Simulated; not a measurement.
All-electron atom: Kr IV in [Ar] 3d10 4s2 4p3.

Calculated with a radial shooting solver on a logarithmic mesh with Libxc functionals: non-relativistic Kohn-Sham, exchange-only LDA, spin-polarised, spherical densities, point nucleus; open shells are filled with parallel spins first.

Energy parts (hartree):
total: -2744.30202
kinetic: 2744.30202
electron-nucleus: -6521.97339
Hartree: 1120.88822
exchange: -87.51888

Orbitals (lengths in bohr, moments of r in powers of bohr; r(max) is where P^2 peaks; r(90%) holds 90 % of the orbital's charge):
| orbital | occ. | eigenvalue (hartree) | r(90%) | <1/r> | <r> | r(max) |
|---|---|---|---|---|---|---|
| 1s up | 1 | -511.3891 | 0.0756 | 35.45 | 0.04250 | 0.02808 |
| 1s down | 1 | -511.3777 | 0.0756 | 35.45 | 0.04250 | 0.02808 |
| 2s up | 1 | -67.69157 | 0.290 | 7.878 | 0.1881 | 0.1584 |
| 2s down | 1 | -67.68424 | 0.290 | 7.878 | 0.1881 | 0.1584 |
| 2p up | 3 | -61.42572 | 0.264 | 7.867 | 0.1620 | 0.1251 |
| 2p down | 3 | -61.41520 | 0.264 | 7.866 | 0.1620 | 0.1251 |
| 3s up | 1 | -10.71957 | 0.807 | 2.621 | 0.5427 | 0.4774 |
| 3s down | 1 | -10.70314 | 0.806 | 2.623 | 0.5422 | 0.4774 |
| 3p up | 3 | -8.49188 | 0.833 | 2.515 | 0.5462 | 0.4675 |
| 3p down | 3 | -8.47330 | 0.831 | 2.518 | 0.5453 | 0.4675 |
| 3d up | 5 | -4.47965 | 0.907 | 2.277 | 0.5539 | 0.4093 |
| 3d down | 5 | -4.45675 | 0.900 | 2.284 | 0.5507 | 0.4091 |
| 4s up | 1 | -2.13724 | 2.17 | 0.8925 | 1.492 | 1.326 |
| 4s down | 1 | -1.98558 | 2.18 | 0.8986 | 1.489 | 1.313 |
| 4p up | 3 | -1.59945 | 2.46 | 0.7885 | 1.669 | 1.460 |
| 4p down | 0 | -1.44708 | 2.50 | 0.7863 | 1.683 | 1.451 |

The highest occupied level is 4p up at -43.523 eV. The spin density at the nucleus is -1.1967 e/bohr^3 (1s -0.3113, 2s 0.0514, 3s -0.1964, 4s -0.7404), a Fermi contact field of -62.7 T. Virial ratio -V/T = 2.00000. Spin moment in Bohr magnetons: 3. The electron density at the nucleus is 3.216e+04 e/bohr^3. Summed over all electrons, <r^2> = 21.34 bohr^2, which gives a Langevin (diamagnetic) susceptibility term of -16.9 x 10^-6 cm^3/mol.

The calculation behind this needed 0.18 s (wall time) on one thread (processor not recorded).
